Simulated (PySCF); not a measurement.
Isomers of C3H3Br, mass 117.942 u with the commonest isotopes. Level of theory: PBE0-D3(BJ)/def2-SVP geometry optimisation, gas phase in PySCF. One conformer each, none proved a minimum here; rigid rotors.

Question: Order these by radius of gyration √(Σ m r²/M), smallest first.
A. `C=C=CBr`
B. `C#CCBr` (propargyl bromide)
C. `BrC1C=C1`

Answer: C (1.329 Å), B (1.480 Å), A (1.511 Å).

Question: Order these by rotational constant B, largest first.
A. `BrC1C=C1`
B. `C=C=CBr`
C. propargyl bromide, `C#CCBr`

Answer: A (2617 MHz), C (2139 MHz), B (1996 MHz).

Question: Order these by rotational constant C, largest first.
A. `C(C#C)Br` (propargyl bromide)
B. `C=C=CBr`
C. `BrC1C=C1`

Answer: C (2532 MHz), A (1970 MHz), B (1889 MHz).

```json
{"SMILES": "C=C=CBr", "point group": "Cs", "Ia (u·Å²)": "17.84", "Ib (u·Å²)": "253.22", "Ic (u·Å²)": "267.52", "κ": "-0.99", "μa (D)": "1.53", "μb (D)": "0.32", "μc (D)": "0.00"}
{"SMILES": "C#CCBr", "point group": "Cs", "Ia (u·Å²)": "23.51", "Ib (u·Å²)": "236.29", "Ic (u·Å²)": "256.57", "κ": "-0.98", "μa (D)": "1.26", "μb (D)": "0.98", "μc (D)": "0.00"}
{"SMILES": "BrC1C=C1", "point group": "Cs", "Ia (u·Å²)": "24.19", "Ib (u·Å²)": "193.09", "Ic (u·Å²)": "199.63", "κ": "-0.99", "μa (D)": "2.77", "μb (D)": "0.00", "μc (D)": "0.05"}
```

Cost: 3 timed runs behind this (PBE0-D3(BJ)/def2-SVP geometry optimisation; inputs of 7 atoms) took 13 to 30 s of wall time each, on one thread of Arm Neoverse N1 or Arm Neoverse V1 (where recorded). Some hosts were shared with other jobs.
